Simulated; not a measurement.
A set of 12 reactions (substitution), with CCSD(T)/CBS values in kJ/mol:

| reaction | ΔE |
| --- | --- |
| `CC[SiH2][SiH2]F` + `CS[SiH](O)F` → `CO[SiH](F)SC` + `C[SiH2][SiH2]F` | 45.9 |
| `CC#CCCC` + `CC(=O)O` → `COC(C)=O` + `CC#CCC` | 44.7 |
| `OCO[SiH3]` + `C=N` → `C=NCO` + `O[SiH3]` | -24.5 |
| `C[SiH2]S[SiH](C)Cl` + `N=CF` → `C/N=C\F` + `C[SiH2]S[SiH2]Cl` | 79.3 |
| `C=C=CC` + H–F → `C=C=CF` + CH₄ | 62.6 |
| `CC[S][SnH3]` + `[OH][SnH3]` → `CC[O][SnH3]` + `[SH][SnH3]` | 32.7 |
| `CC#CCCC` + `[OH][SnH2][Br]` → `C[O][SnH2][Br]` + `C#CCCC` | 74.3 |
| `C[As](C)C` + `N=C(O)Cl` → `C/N=C(/O)Cl` + `C[AsH]C` | 47.2 |
| `BN(B)CC=C` + CH₃SH → `C=CSC` + `BN(B)C` | 7.7 |
| `C[C@H]1[SiH2][C@@H]1Cl` + `N=C(F)F` → `CN=C(F)F` + `ClC1C[SiH2]1` | 29.0 |
| `C[SiH](C)Br` + `C[NH][InH2]` → `C[N](C)[InH2]` + `C[SiH2]Br` | 75.7 |
| `CC(C)[Si]F` + `C[Si](N)(O)Cl` → `CO[Si](C)(N)Cl` + `CC[Si]F` | 51.6 |

Gas-phase electronic energies from the program, PBE0-D4/def2-TZVP geometries. CCSD(T)/CBS is the MP2 limit (def2-TZVPP, def2-QZVPP) plus CCSD(T) − MP2 in def2-TZVPP, frozen cores. This one scheme is used for every species. Double bonds are as drawn, so ΔE can hold a change between cis and trans. DFT in def2-TZVPP. Elements past krypton have def2 core potentials. For As, Br, In, Sn outer-core shells are correlated without core-valence functions, which leaves a few kJ/mol of doubt a bond. Scalar relativity is left out up to krypton. One conformer a species, not always the lowest.

(1) Give the mean, mean absolute and largest difference (level minus CCSD(T)/CBS, kJ/mol) for: PBE-D4, r2SCAN-D4, PBE0-D4, B2PLYP, r2SCAN, PBE0, HF/def2-TZVPP, MP2/def2-TZVPP, SCS-MP2/def2-TZVPP, CCSD/def2-TZVPP, CCSD(T)/def2-TZVPP, HF/def2-QZVPP, MP2/CBS(def2), CCSD/CBS(def2). (An estimate is asked.)

The largest T1 diagnostic in the set is 0.017, for `C[N](C)[InH2]` (customary mark 0.02).

CCSD(T)/CBS is a level of theory with its own doubt, and the functionals carry their triple-zeta basis error, so these figures describe this set and don't rank the functionals.

Answers

(1) Computed: 
```json
{"level": "PBE-D4", "mean": "-3.6", "mean absolute": "4.6", "largest": "-16.0"}
{"level": "r2SCAN-D4", "mean": "-3.0", "mean absolute": "4.4", "largest": "-16.6"}
{"level": "PBE0-D4", "mean": "-1.4", "mean absolute": "3.0", "largest": "-8.4"}
{"level": "B2PLYP", "mean": "-4.5", "mean absolute": "5.1", "largest": "-12.8"}
{"level": "r2SCAN", "mean": "-3.6", "mean absolute": "5.0", "largest": "-17.5"}
{"level": "PBE0", "mean": "-3.1", "mean absolute": "4.6", "largest": "-11.3"}
{"level": "HF/def2-TZVPP", "mean": "-7.6", "mean absolute": "9.6", "largest": "-19.4"}
{"level": "MP2/def2-TZVPP", "mean": "2.8", "mean absolute": "3.3", "largest": "6.5"}
{"level": "SCS-MP2/def2-TZVPP", "mean": "-1.3", "mean absolute": "1.7", "largest": "-4.5"}
{"level": "CCSD/def2-TZVPP", "mean": "-1.5", "mean absolute": "2.8", "largest": "-7.4"}
{"level": "CCSD(T)/def2-TZVPP", "mean": "-1.3", "mean absolute": "2.2", "largest": "-5.2"}
{"level": "HF/def2-QZVPP", "mean": "-7.8", "mean absolute": "9.8", "largest": "-19.5"}
{"level": "MP2/CBS(def2)", "mean": "4.0", "mean absolute": "5.4", "largest": "11.5"}
{"level": "CCSD/CBS(def2)", "mean": "-0.2", "mean absolute": "0.9", "largest": "-2.5"}
```

Wall times of runs on species here (2 to 16 atoms): PBE-D4/def2-TZVPP single point (47 runs), 0.2 to 5.5 s each on 2 to 4 threads, plus one NVIDIA H100 GPU for 4 of the runs; PBE0-D4/def2-TZVPP single point (47 runs), 0.15 to 7.5 s each on 2 to 4 threads, plus one NVIDIA H100 GPU for 4 of the runs; CCSD(T)/def2-QZVPP single point (8 runs), 0.75 s to 5.7 min each on 2 to 4 threads, plus one NVIDIA H100 GPU for 2 of the runs; MP2/def2-QZVPP single point (39 runs), 4.2 to 74 s each on 2 to 4 threads, plus one NVIDIA H100 GPU for 4 of the runs; CCSD(T)/def2-TZVPP single point (47 runs), 0.25 s to 15 min each on 2 to 4 threads, plus one NVIDIA H100 GPU for 5 of the runs; PBE0-D4/def2-TZVP vibrational analysis (40 runs), 1.2 s to 11 min each on 2 to 4 threads, plus one NVIDIA H100 GPU for one of the runs. They ran on various AMD EPYC, Arm Neoverse and Intel Xeon processors (where recorded). Some hosts and some GPUs were shared with other jobs. The program was a development build.
